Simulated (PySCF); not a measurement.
B(H)(Me)2(PH3) (C₂H₁₀BP), SMILES CBC.P (of its parts, which are bonded in the computed structure), neutral, multiplicity 1.

The structure is a stationary point at PBE-D3(BJ)/def2-SVP. The structure was generated by enumeration; whether it is a known compound was not checked.

Level of theory: PBE-D3(BJ)/def2-SVP run with PySCF.

Frequencies are harmonic and unscaled.

Computed normal modes with their intensities:
```tsv
mode	ν (cm⁻¹)	IR (km/mol)	moving atoms (share of kinetic energy)
1	147	3.7	H 47 %, C 37 %, B 9 %
2	160	3.0	H 66 %, C 13 %, B 11 %, P 10 %
3	174	0.2	H 93 %
4	199	0.1	H 98 %
5	229	0.3	H 80 %, C 10 %, P 9 %
6	271	2.1	H 48 %, C 32 %, B 14 %
7	418	1.1	H 34 %, B 27 %, P 26 %, C 14 %
8	504	5.5	H 62 %, B 28 %, P 9 %
9	510	0.1	H 75 %, P 17 %
10	735	0.0	H 90 %, C 10 %
11	743	1.3	C 43 %, H 42 %, B 14 %
12	772	0.3	H 75 %, C 23 %
13	845	4.5	H 73 %, C 14 %, B 10 %
14	942	0.0	H 60 %, C 20 %, B 19 %
15	953	236.3	H 78 %, B 11 %
16	990	7.5	H 58 %, B 21 %, C 21 %
17	1037	12.1	H 74 %, B 16 %
18	1057	1.0	H 78 %, B 17 %
19	1077	5.4	H 96 %
20	1108	28.0	H 67 %, B 29 %
21	1259	16.4	H 73 %, C 24 %
22	1266	3.4	H 79 %, C 21 %
23	1393	0.3	H 96 %
24	1398	1.7	H 96 %
25	1408	5.5	H 96 %
26	1411	1.0	H 96 %
27	2335	58.6	H 93 %
28	2357	97.5	H 97 %
29	2392	61.0	H 97 %
30	2403	32.5	H 96 %
31	2945	33.7	H 97 %
32	2946	20.1	H 97 %
33	3024	1.3	H 91 %, C 9 %
34	3026	46.4	H 91 %, C 9 %
35	3033	25.3	H 91 %, C 9 %
36	3033	27.0	H 91 %, C 9 %
```
